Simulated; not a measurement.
Someone proposes this structure and relaxes it. H6S2Si2 (intended: SMILES S[SiH2][SiH2]S), torsions set: S1-Si2-Si3-S4 = 180 deg, H5-S1-Si2-Si3 = 180 deg, Si2-Si3-S4-H10 = 60 deg.

```xyz
10

S      1.4827     1.8748    -1.1584
Si    -0.1321     0.9100    -0.1254
Si     0.4522    -1.1883     0.3661
S     -1.1631    -2.1523     1.3992
H      0.7595     3.0765    -1.2734
H     -1.3242     0.8942    -0.9858
H     -0.4278     1.6397     1.1163
H      1.6458    -1.1751     1.2245
H      0.7449    -1.9176    -0.8765
H     -2.0378    -1.9618     0.3133
```
Charge 0, spin multiplicity 1.

Problem. Where does a relaxation with B3LYP (VWN5)/def2-TZVP, restricted take it?

Solution. After 14 energy evaluations the energy has fallen by 4.96 kcal/mol and the intended bonds are there. The end point (C1): minimum. The set torsions now read -173, -176, 60°.

Final geometry:
```xyz
10

S      1.4198     1.8852    -1.2969
Si    -0.1632     0.9986    -0.1222
Si     0.4565    -1.2191     0.3602
S     -1.1726    -2.2552     1.3310
H      0.8788     3.1162    -1.3420
H     -1.4456     1.0026    -0.8718
H     -0.3718     1.7541     1.1368
H      1.5540    -1.2610     1.3535
H      0.8916    -1.9248    -0.8704
H     -2.0473    -2.0966     0.3216
```

Another start of this set ends 0.68 kcal/mol lower at this level (same bonds; that end against this one: another conformation, S–Si–Si–S torsions 56° against 173°; C1). Bonds are judged by distance (1.2 times the sum of covalent radii, 1.32 for bridging hydrogen, 1.5 where pieces are held stiffly; atoms across a flat four-ring of two O, N, S or halogen bridges, and doubly bridged s-block atoms, are not joined).
